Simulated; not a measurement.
**Nudged elastic band run: CH$_{4}$BFSi**

Input:

```yaml
crystal:
  periodic: [false, false, false]
  atoms:
    - { symbol: C, position_ang: [0.148048, 1.124481, -0.503122] }
    - { symbol: Si, position_ang: [-0.791833, -0.232508, 0.475529] }
    - { symbol: B, position_ang: [0.078985, -1.927689, 0.241024] }
    - { symbol: F, position_ang: [0.162015, -3.173235, -0.038574] }
    - { symbol: H, position_ang: [-0.459638, 2.043534, -0.490772] }
    - { symbol: H, position_ang: [0.275832, 0.830216, -1.556344] }
    - { symbol: H, position_ang: [1.134116, 1.356907, -0.075704] }
    - { symbol: H, position_ang: [-0.547525, -0.021695, 1.947952] }
basis:
  gaussian: { orbitals: def2-SVP }
hamiltonian:
  xc: b3lyp
  dispersion: d4
neb:
  order_check: false
  images: 5
  f_tol: 0.03
  max_iterations: 60
  final_atoms:
    - { symbol: C, position_ang: [0.19506628, 1.10982159, -0.51918731] }
    - { symbol: Si, position_ang: [-0.87924154, -0.34688379, 0.11828967] }
    - { symbol: B, position_ang: [0.23298765, -1.8713812, 0.47291528] }
    - { symbol: F, position_ang: [0.6028192, -3.09388218, 0.40104705] }
    - { symbol: H, position_ang: [0.85195865, 1.53016905, 0.25595269] }
    - { symbol: H, position_ang: [-0.47809501, 1.90761576, -0.87199264] }
    - { symbol: H, position_ang: [0.81008826, 0.79676793, -1.37705618] }
    - { symbol: H, position_ang: [-1.3355835, -0.03221617, 1.52002044] }
  initial_path:
    images:
      - { positions_ang: [[0.148048, 1.124481, -0.503122], [-0.791833, -0.232508, 0.475529], [0.078985, -1.927689, 0.241024], [0.162015, -3.173235, -0.038574], [-0.459638, 2.043534, -0.490772], [0.275832, 0.830216, -1.556344], [1.134116, 1.356907, -0.075704], [-0.547525, -0.021695, 1.947952]] }
      - { positions_ang: [[0.15619133, 1.12067532, -0.5002128], [-0.70955154, -0.27989173, 0.46772791], [0.17357787, -1.94729873, 0.3208477], [0.18882295, -3.1821164, -0.02904591], [-0.33214069, 2.04600465, -0.32903886], [0.11332567, 0.93861924, -1.5410104], [1.17495508, 1.25496228, -0.23476008], [-0.76518066, 0.04905637, 1.84548144]] }
      - { positions_ang: [[0.16433467, 1.11686964, -0.4973036], [-0.62727008, -0.32727546, 0.45992683], [0.26817073, -1.96690846, 0.4006714], [0.2156309, -3.1909978, -0.01951783], [-0.20464339, 2.0484753, -0.16730571], [-0.04918067, 1.04702248, -1.5256768], [1.21579416, 1.15301755, -0.39381616], [-0.98283633, 0.11980775, 1.74301088]] }
      - { positions_ang: [[0.172478, 1.11306396, -0.4943944], [-0.54498862, -0.37465919, 0.45212574], [0.3627636, -1.98651818, 0.4804951], [0.24243885, -3.1998792, -0.00998974], [-0.07714608, 2.05094595, -0.00557257], [-0.211687, 1.15542572, -1.5103432], [1.25663324, 1.05107283, -0.55287224], [-1.20049199, 0.19055912, 1.64054032]] }
      - { positions_ang: [[0.18000743, 1.11198317, -0.50265871], [-0.65640626, -0.36540072, 0.34084705], [0.31950495, -1.94813919, 0.47796849], [0.36256563, -3.16454686, 0.12702252], [0.2325555, 1.87735365, 0.08160252], [-0.30048967, 1.40615574, -1.29755968], [1.10778491, 0.96630453, -0.82760022], [-1.24552249, 0.11630069, 1.60036702]] }
      - { positions_ang: [[0.18753686, 1.11090238, -0.51092301], [-0.7678239, -0.35614225, 0.22956836], [0.2762463, -1.9097602, 0.47544188], [0.48269242, -3.12921452, 0.26403478], [0.54225708, 1.70376135, 0.16877761], [-0.38929234, 1.65688575, -1.08477616], [0.95893659, 0.88153623, -1.1023282], [-1.290553, 0.04204226, 1.56019373]] }
      - { positions_ang: [[0.19506628, 1.10982159, -0.51918731], [-0.87924154, -0.34688379, 0.11828967], [0.23298765, -1.8713812, 0.47291528], [0.6028192, -3.09388218, 0.40104705], [0.85195865, 1.53016905, 0.25595269], [-0.47809501, 1.90761576, -0.87199264], [0.81008826, 0.79676793, -1.37705618], [-1.3355835, -0.03221617, 1.52002044]] }
```

Launched with:

```bash
$ dft run input.yaml --threads 1 --pin off --max-ram 2048MiB --backend cpu --events-out ev --progress --plain --runs-dir out
```

Output, in part (warnings, iteration lines, the closing report on the highest movable image, with atoms numbered from 0):

```
NEB end point (image 0): max|allowed force component| = 1.145e-2 eV/Å (the criterion of neb.relax_end_points is 1.000e-2)
NEB end point (image 6): max|allowed force component| = 1.096e-2 eV/Å (the criterion of neb.relax_end_points is 1.000e-2)
NEB iter   1: max|band force component| = 5.506e0 eV/Å  barrier→ = 1.2425 eV  barrier← = 1.2425 eV  Δτ_max = 0.1995 Å  (195 SCF iters)
NEB iter   2: max|band force component| = 1.056e0 eV/Å  barrier→ = 0.1552 eV  barrier← = 0.1552 eV  Δτ_max = 0.1961 Å  (165 SCF iters)
NEB iter   3: max|band force component| = 3.852e-1 eV/Å  barrier→ = 0.0844 eV  barrier← = 0.0844 eV  CI = image 3  Δτ_max = 0.1256 Å  (163 SCF iters)
NEB iter   4: max|band force component| = 8.068e-1 eV/Å  barrier→ = 0.0735 eV  barrier← = 0.0735 eV  CI = image 3  Δτ_max = 0.0603 Å  (156 SCF iters)
NEB iter   5: max|band force component| = 1.046e-1 eV/Å  barrier→ = 0.0486 eV  barrier← = 0.0486 eV  CI = image 3  Δτ_max = 0.0631 Å  (158 SCF iters)
NEB iter   6: max|band force component| = 3.927e-2 eV/Å  barrier→ = 0.0485 eV  barrier← = 0.0485 eV  CI = image 3  Δτ_max = 0.0110 Å  (155 SCF iters)
NEB iter   7: max|band force component| = 1.764e-2 eV/Å  barrier→ = 0.0483 eV  barrier← = 0.0483 eV  CI = image 3  Δτ_max = 0.0000 Å  (278 SCF iters)
Total energy: -12366.96529234 eV, -454.4775918635 hartree
Atom 0 at     0.172246     1.125356    -0.536115 Å, force     0.006695    -0.001867    -0.004816 eV/Å
Atom 1 at    -0.858548    -0.318209     0.214863 Å, force     0.006295    -0.002378     0.009671 eV/Å
Atom 2 at     0.198488    -1.909495     0.402469 Å, force    -0.017638     0.004006    -0.004986 eV/Å
Atom 3 at     0.475063    -3.153638     0.288649 Å, force     0.008677     0.002662     0.001310 eV/Å
Atom 4 at     0.093637     1.999996     0.127892 Å, force    -0.001119    -0.002334    -0.000272 eV/Å
Atom 5 at    -0.232080     1.407398    -1.520223 Å, force     0.000111    -0.000965     0.003172 eV/Å
Atom 6 at     1.238458     0.887734    -0.656506 Å, force    -0.002579     0.002006    -0.000157 eV/Å
Atom 7 at    -1.087263    -0.039131     1.678959 Å, force    -0.000442    -0.001128    -0.003922 eV/Å
Dipole moment:     0.211489    -0.050810    -0.066930 e Å
```

The run converged. A vibrational analysis at the climbing image gives one clearly imaginary mode, 146i cm⁻¹: a first-order saddle point.

Final band (atoms are numbered from 1 in the order of the input):

| image | path coordinate (Å) | energy (kcal/mol) | dihedral H7–C1–Si2–B3 (°) |
| --- | --- | --- | --- |
| 0 | 0.00 | 0.0 | -69 |
| 1 | 0.54 | 0.2 | -49 |
| 2 | 1.08 | 0.8 | -28 |
| 3 | 1.62 | 1.1 | -6 |
| 4 | 2.12 | 0.8 | 13 |
| 5 | 2.63 | 0.3 | 33 |
| 6 | 3.13 | 0.0 | 53 |

Time of the run: 2.9 min on 1 thread of Arm Neoverse N1 (shared host), peak memory 0.15 GiB.
